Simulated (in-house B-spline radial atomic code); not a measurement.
Radial electron density of At⁻, [Xe] 4f14 5d10 6s2 6p6. Method: scalar-relativistic (X2C) r2SCAN0, spin-polarised, spherical fractional occupations, exact exchange averaged over the configuration, Fermi nucleus of rms radius 5.53912 fm. Calculated with a B-spline radial code for spherical atoms.

One-electron X2C: radii and densities carry no picture-change correction, so inner-shell <1/r> comes out high (for 1s by about 2 % at Z = 33, 5 % at 54, 10 % at 75, 30 % at 118) and <r> low.

Columns: r (bohr), 4πr²n(r) (electrons per bohr), bar.

```
0.000235    4.012 #
0.000295     5.42 #
 0.00037    7.268 ##
0.000464    9.692 ###
0.000582    12.86 ####
 0.00073    16.97 #####
0.000916    22.25 ######
 0.00115    28.96 ########
 0.00144    37.22 ##########
 0.00181    47.47 #############
 0.00227    59.48 ################
 0.00284    72.97 ####################
 0.00357    87.79 ########################
 0.00447    102.2 ############################
 0.00561    114.9 ###############################
 0.00704    123.6 ##################################
 0.00883    126.3 ##################################
  0.0111    122.3 #################################
  0.0139    113.9 ###############################
  0.0174    106.3 #############################
  0.0218      107 #############################
  0.0274    121.2 #################################
  0.0344    144.5 #######################################
  0.0431    161.7 ############################################
  0.0541      158 ###########################################
  0.0678    137.7 #####################################
   0.085    126.8 ###################################
   0.107    141.6 #######################################
   0.134    153.8 ##########################################
   0.168      130 ###################################
    0.21    94.41 ##########################
   0.264    92.69 #########################
   0.331      106 #############################
   0.415    87.59 ########################
   0.521    51.64 ##############
   0.653    33.41 #########
   0.819    28.47 ########
    1.03    20.95 ######
    1.29    12.24 ###
    1.62    7.108 ##
    2.03    4.891 #
    2.54    3.343 #
    3.19    1.912 #
       4   0.8828 
    5.02   0.3203 
    6.29  0.08947 
     7.9  0.01819 
     9.9 0.002673
```

On this grid the curve has 4 maxima, near 0.00883, 0.0431, 0.134, 0.331 bohr.

The 6s down radial function P(r) = rR(r), positive near the nucleus:

```json
{"r (bohr)": "0.000235", "P": "0.02286"}
{"r (bohr)": "0.00037", "P": "0.03073"}
{"r (bohr)": "0.000582", "P": "0.04079"}
{"r (bohr)": "0.000916", "P": "0.05344"}
{"r (bohr)": "0.00144", "P": "0.06863"}
{"r (bohr)": "0.00227", "P": "0.08552"}
{"r (bohr)": "0.00357", "P": "0.1009"}
{"r (bohr)": "0.00561", "P": "0.108"}
{"r (bohr)": "0.00883", "P": "0.09458"}
{"r (bohr)": "0.0139", "P": "0.04494"}
{"r (bohr)": "0.0218", "P": "-0.04464"}
{"r (bohr)": "0.0344", "P": "-0.1343"}
{"r (bohr)": "0.0541", "P": "-0.11"}
{"r (bohr)": "0.085", "P": "0.08831"}
{"r (bohr)": "0.134", "P": "0.1925"}
{"r (bohr)": "0.21", "P": "-0.1201"}
{"r (bohr)": "0.331", "P": "-0.236"}
{"r (bohr)": "0.521", "P": "0.3143"}
{"r (bohr)": "0.819", "P": "0.2345"}
{"r (bohr)": "1.29", "P": "-0.6052"}
{"r (bohr)": "2.03", "P": "-0.7751"}
{"r (bohr)": "3.19", "P": "-0.3414"}
{"r (bohr)": "5.02", "P": "-0.06267"}
{"r (bohr)": "7.9", "P": "-0.003898"}
```

The run behind this took 1.7 s of wall time on one thread (processor not recorded).
